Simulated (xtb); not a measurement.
xtb input (GFN2-xTB):

```bash
xtb mol.xyz --gfn 2 --sp --chrg -1 --uhf 0
```
mol.xyz:
```
9

C      1.58127501    -0.59400284    -0.55015376
C      0.84204229     0.27288941     0.17360442
C     -0.57247051     0.59247619    -0.21688990
O     -1.52558098    -0.31873362     0.40883161
H      2.55341308    -0.76711291    -0.03601969
H      1.14172926     0.73889377     1.13210057
H     -0.66889557     0.50859802    -1.30628459
H     -0.89138258     1.59414008     0.09864707
H     -1.03529703    -1.15282642     0.40153930
```

Output:

```
           -------------------------------------------------
          |                Calculation Setup                |
           -------------------------------------------------

           -------------------------------------------------
          |                 G F N 2 - x T B                 |
           -------------------------------------------------

        Reference                      10.1021/acs.jctc.8b01176
      * Hamiltonian:
        H0-scaling (s, p, d)           1.850000    2.230000    2.230000
        zeta-weighting                 0.500000
      * Dispersion:
        s8                             2.700000
        a1                             0.520000
        a2                             5.000000
        s9                             5.000000
      * Repulsion:
        kExp                           1.500000    1.000000
        rExp                           1.000000
      * Coulomb:
        alpha                          2.000000
        third order                    shell-resolved
        anisotropic                    true
        a3                             3.000000
        a5                             4.000000
        cn-shift                       1.200000
        cn-exp                         4.000000
        max-rad                        5.000000

          ...................................................
          :                      SETUP                      :
          :.................................................:
          :  # basis functions                  21          :
          :  # atomic orbitals                  21          :
          :  # shells                           13          :
          :  # electrons                        24          :
          :  max. iterations                   250          :
          :  Hamiltonian                  GFN2-xTB          :
          :  restarted?                      false          :
          :  GBSA solvation                  false          :
          :  PC potential                    false          :
          :  electronic temp.          300.0000000     K    :
          :  accuracy                    1.0000000          :
          :  -> integral cutoff          0.2500000E+02      :
          :  -> integral neglect         0.1000000E-07      :
          :  -> SCF convergence          0.1000000E-05 Eh   :
          :  -> wf. convergence          0.1000000E-03 e    :
          :  Broyden damping             0.4000000          :
          :  net charge                         -1          :
          :  unpaired electrons                  0          :
          ...................................................

 iter      E             dE          RMSdq      gap      omega  full diag
   1    -13.1546994 -0.131547E+02  0.490E+00    3.90       0.0  T
   2    -13.1980924 -0.433930E-01  0.377E+00    3.24       1.0  T
   3    -13.2186756 -0.205831E-01  0.196E+00    3.58       1.0  T
   4    -13.2214361 -0.276058E-02  0.631E-01    3.44       1.0  T
   5    -13.2225973 -0.116115E-02  0.160E-01    3.50       1.0  T
   6    -13.2225848  0.125156E-04  0.966E-02    3.51       1.0  T
   7    -13.2226131 -0.282910E-04  0.385E-02    3.52       1.0  T
   8    -13.2226234 -0.103027E-04  0.618E-03    3.52       5.4  T
   9    -13.2226233  0.324818E-07  0.336E-03    3.52       9.9  T
  10    -13.2226234 -0.711540E-07  0.919E-04    3.52      36.3  T
  11    -13.2226234 -0.338297E-08  0.353E-04    3.52      94.5  T

   *** convergence criteria satisfied after 11 iterations ***

         #    Occupation            Energy/Eh            Energy/eV
      -------------------------------------------------------------
         1        2.0000           -0.4975512             -13.5391
       ...           ...                  ...                  ...
         6        2.0000           -0.3132082              -8.5228
         7        2.0000           -0.2654058              -7.2221
         8        2.0000           -0.2555926              -6.9550
         9        2.0000           -0.2138023              -5.8179
        10        2.0000           -0.1759541              -4.7880
        11        2.0000           -0.1160762              -3.1586
        12        2.0000           -0.0564013              -1.5348 (HOMO)
        13                          0.0729790               1.9859 (LUMO)
        14                          0.2468323               6.7166
        15                          0.3188507               8.6764
        16                          0.3374650               9.1829
        17                          0.3567488               9.7076
       ...                                ...                  ...
        21                          0.8103914              22.0519
      -------------------------------------------------------------
                  HL-Gap            0.1293804 Eh            3.5206 eV
             Fermi-level            0.0082888 Eh            0.2256 eV

 SCC (total)                   0 d,  0 h,  0 min,  0.006 sec
 SCC setup                      ...        0 min,  0.000 sec (  3.112%)
 Dispersion                     ...        0 min,  0.000 sec (  1.342%)
 classical contributions        ...        0 min,  0.000 sec (  0.621%)
 integral evaluation            ...        0 min,  0.001 sec ( 11.343%)
 iterations                     ...        0 min,  0.004 sec ( 57.037%)
 molecular gradient             ...        0 min,  0.001 sec ( 21.579%)
 printout                       ...        0 min,  0.000 sec (  4.539%)

         :::::::::::::::::::::::::::::::::::::::::::::::::::::
         ::                     SUMMARY                     ::
         :::::::::::::::::::::::::::::::::::::::::::::::::::::
         :: total energy             -13.082087546554 Eh    ::
         :: gradient norm              0.031510207897 Eh/a0 ::
         :: HOMO-LUMO gap              3.520618923188 eV    ::
         ::.................................................::
         :: SCC energy               -13.222622258876 Eh    ::
         :: -> isotropic ES            0.163963206012 Eh    ::
         :: -> anisotropic ES          0.003948380211 Eh    ::
         :: -> anisotropic XC          0.003410443745 Eh    ::
         :: -> dispersion             -0.004932311429 Eh    ::
         :: repulsion energy           0.140534712322 Eh    ::
         :: add. restraining           0.000000000000 Eh    ::
         :: total charge              -1.000000000000 e     ::
         :::::::::::::::::::::::::::::::::::::::::::::::::::::

           -------------------------------------------------
          |                Property Printout                |
           -------------------------------------------------

    * Orbital Energies and Occupations

         #    Occupation            Energy/Eh            Energy/eV
      -------------------------------------------------------------
         1        2.0000           -0.4975512             -13.5391
         2        2.0000           -0.4146652             -11.2836
         3        2.0000           -0.3730294             -10.1506
         4        2.0000           -0.3327140              -9.0536
         5        2.0000           -0.3247865              -8.8379
         6        2.0000           -0.3132082              -8.5228
         7        2.0000           -0.2654058              -7.2221
         8        2.0000           -0.2555926              -6.9550
         9        2.0000           -0.2138023              -5.8179
        10        2.0000           -0.1759541              -4.7880
        11        2.0000           -0.1160762              -3.1586
        12        2.0000           -0.0564013              -1.5348 (HOMO)
        13                          0.0729790               1.9859 (LUMO)
Note: The following floating-point exceptions are signalling: IEEE_UNDERFLOW_FLAG IEEE_DENORMAL
normal termination of xtb
        14                          0.2468323               6.7166
        15                          0.3188507               8.6764
        16                          0.3374650               9.1829
        17                          0.3567488               9.7076
        18                          0.3972822              10.8106
        19                          0.4166596              11.3379
        20                          0.5553223              15.1111
        21                          0.8103914              22.0519
      -------------------------------------------------------------
                  HL-Gap            0.1293804 Eh            3.5206 eV
             Fermi-level            0.0082888 Eh            0.2256 eV

     #   Z          covCN         q      C6AA      α(0)
     1   6 C        1.907    -0.372    43.053    10.597
     2   6 C        2.880    -0.113    30.856     9.106
     3   6 C        3.673     0.090    19.309     6.298
     4   8 O        1.648    -0.513    23.185     6.500
     5   1 H        0.921    -0.156     7.984     4.419
     6   1 H        0.922    -0.141     7.257     4.213
     7   1 H        0.924    -0.025     3.536     2.941
     8   1 H        0.924    -0.039     3.839     3.064
     9   1 H        0.805     0.269     0.820     1.423

 Mol. C6AA /au·bohr⁶  :        992.922433
 Mol. C8AA /au·bohr⁸  :      21243.613078
 Mol. α(0) /au        :         48.560196

Wiberg/Mayer (AO) data.
largest (>0.10) Wiberg bond orders for each atom

 ---------------------------------------------------------------------------
     #   Z sym  total        # sym  WBO       # sym  WBO       # sym  WBO
 ---------------------------------------------------------------------------
     1   6 C    2.952 --     2 C    1.903     5 H    0.952
     2   6 C    3.870 --     1 C    1.903     3 C    1.001     6 H    0.931
     3   6 C    3.909 --     2 C    1.001     8 H    0.975     7 H    0.973
                             4 O    0.927
     4   8 O    1.905 --     3 C    0.927     9 H    0.909
     5   1 H    0.976 --     1 C    0.952
     6   1 H    0.980 --     2 C    0.931
     7   1 H    0.999 --     3 C    0.973
     8   1 H    0.998 --     3 C    0.975
     9   1 H    0.927 --     4 O    0.909
 ---------------------------------------------------------------------------

Topologies differ in total number of bonds
Writing topology from bond orders to xtbtopo.mol

molecular dipole:
                 x           y           z       tot (Debye)
 q only:       -1.394       0.068      -0.116
   full:       -1.298       0.358       0.411       3.578
molecular quadrupole (traceless):
                xx          xy          yy          xz          yz          zz
 q only:      -10.356       3.294       5.986       1.819      -1.651       4.370
  q+dip:      -10.072       3.123       6.135       4.979      -1.719       3.937
   full:       -9.892       3.705       6.580       4.672      -2.752       3.312

           -------------------------------------------------
          | TOTAL ENERGY              -13.082087546554 Eh   |
          | GRADIENT NORM               0.031510207897 Eh/α |
          | HOMO-LUMO GAP               3.520618923188 eV   |
           -------------------------------------------------

------------------------------------------------------------------------
------------------------------------------------------------------------
 total:
 SCF:
```

It need not be the lowest isomer of its formula. Whether it binds its extra electron was not tested at this geometry.
